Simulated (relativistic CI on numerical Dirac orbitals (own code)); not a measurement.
Method of calculation: Dirac-Coulomb-Breit CI, separate exchange-only KLI orbitals for each configuration, a model potential for QED, unscaled Slater integrals (own radial code, finite nucleus).

The strongest absorption lines from the ground level of an ion, among the configurations computed and to levels below about 22900 eV (vacuum wavelength in Å, gf): 0.5463 (0.082), 0.5564 (0.063), 0.6116 (1.1e-05), 0.7001 (0.27), 0.7336 (2.5e-06), 0.7418 (0.27), 3.3691 (0.36), 44.336 (0.0079).

Q: Which ion is it?
A. Tl77+
B. Ra82+
C. Ra84+
D. Ra86+

A: C. Ra84+ has 4 electrons and the ground level 2s² ¹S0; the strongest line goes to 2s2p ¹P°1. The pattern of lines fixes the number of electrons, and along that sequence the line energies rise steadily with the charge (about as its square where n changes within one kind of shell, about linearly where n is kept but much faster in heavy ions where fine structure, which grows about as Z⁴, sets the gap, and irregularly where shells cross), which fixes Z. Configurations outside the model, such as inner-shell arrays, can give stronger lines. At this charge energies of transitions that change n are usually good to better than 1 %, and those within a shell (Δn = 0) to a few per cent.

LS names give the leading component of a level, which can be under half, so a name can repeat, a term be missing and a line seem to break the LS rules.

Run time: the calculation behind this took 1 s on one thread (processor not recorded).
